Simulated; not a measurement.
The gradient vanishes at this geometry of [PbH3]−.

```xyz
4

Pb     0.0000     0.0000     0.0000
H      1.7313     0.0000     0.0000
H     -0.8656     1.4993     0.0000
H     -0.8656    -1.4993     0.0000
```
Charge -1, spin multiplicity 1.

### Question
A frequency calculation with frozen-core CCSD(T)/def2-TZVPD with def2 ECPs, restricted follows. What does it show?

### Answer
First-order saddle, 1278i cm⁻¹. Vibrational wavenumbers (cm⁻¹): 1278i, 548, 548, 1872, 1892, 1892. The lowest imaginary mode moves mainly H2, H3, H4. Stepping along it and relaxing lowers the energy by 49.4 kcal/mol: the bonds are kept, in a shape that is pyramidal, angles summing to 274° (that point against this one: H–Pb 1.88 against 1.73 Å; sorted bond angles differing by up to 29°), and the point group is then C3v (minimum). Frozen orbitals beyond the core potentials: 4. Spin–orbit coupling is left out, which matters for heavy atoms. At the first point: The log notes that the restricted HF determinant, a minimum among restricted ones, is lowered by spin polarisation, as is common in HF with low-lying triplets, stretched bonds or diradicals.
